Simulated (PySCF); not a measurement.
# Dipole moment and polarisability of Ag(C2H4)Cl

Compound: Ag(C2H4)Cl, C2H4AgCl (singlet state).
Geometry (PBE0-D3(BJ)/def2-SVP, Å), atoms numbered from 1 in this order:
```
atom  x, y, z in Å
Ag1   -0.0100    0.0148   -1.3740
C2    -0.3815    0.5545    0.7916
C3     0.3914   -0.5690    0.7737
H4     0.0645    1.5499    0.8829
H5    -1.4707    0.4936    0.8830
H6    -0.0535   -1.5662    0.8502
H7     1.4817   -0.5099    0.8508
Cl8   -0.0220    0.0323   -3.6583
```

Level: B3LYP/def2-SVPD (PySCF), static field, nuclei fixed, core orbitals frozen in the response. The polarisability tensor in these axes (au):

```
x   55.73 -3.23  0.20
y   -3.23 58.20 -0.29
z    0.20 -0.29 96.33
```

Problem. Diagonalise the tensor; give its mean and Δα, where Δα² is half the sum of the squared differences of the eigenvalues.

Solution. Principal values 53.51, 60.41 and 96.33 au; mean 70.09 au = 10.39 Å³ = 11.56 × 10⁻⁴⁰ C²·m²/J; Δα = 39.82 au (57 % of the mean).

Problem. What is the dipole moment, and where does it point?

Solution. (0.04, -0.06, 7.31) D, 7.31 D in size, pointing from the negative to the positive side. Measured along this direction, the outermost atoms are Cl8 at the negative end and H5, H4, H7, H6 and 2 more at the positive end.

Problem. In TDDFT the mean static polarisability is Σ f/ω² over all singlet excitations (ω in hartree). How much of it do the 10 lowest give? Their energies (eV) and oscillator strengths: 3.89, 0.0000; 4.25, 0.0855; 4.40, 0.0154; 5.27, 0.0181; 5.35, 0.0186; 5.99, 0.0104; 6.10, 0.0107; 6.13, 0.0000; 6.13, 0.0007; 6.37, 0.0966.

Solution. They add up to 7.26 au, 10.4 % of the 70.09 au; the largest single term is 3.51 au, from the state at 4.25 eV. Terms in order: 0.00, 3.51, 0.59, 0.48, 0.48, 0.21, 0.21, 0.00, 0.01, 1.76 au. Higher excitations give the rest. The strengths listed sum to 0.256.

Problem. What depolarisation ratio follows for Rayleigh scattering of linearly polarised light, taking the static tensor?

Solution. ρ = 3Δα²/(45ᾱ² + 4Δα²) = 4757.3/(221038 + 6343.1) = 0.0209.

Problem. Give the principal axes and the span of the nuclei along them.

Solution. Largest value along (0.01, -0.01, 1.00), where the nuclei span 4.53 Å; middle along (-0.57, 0.82, 0.01), 2.50 Å; least along (0.82, 0.57, 0.00), 1.86 Å. The response follows the extents in order.

Geometry: PBE0-D3(BJ)/def2-SVP; no solvent, vibrations or thermal averaging. Atoms past krypton carry effective core potentials; spin–orbit coupling is left out.

The TDDFT B3LYP/def2-SVPD run behind this (8 atoms in its input) took 12 s (wall time) on one thread (processor not recorded).
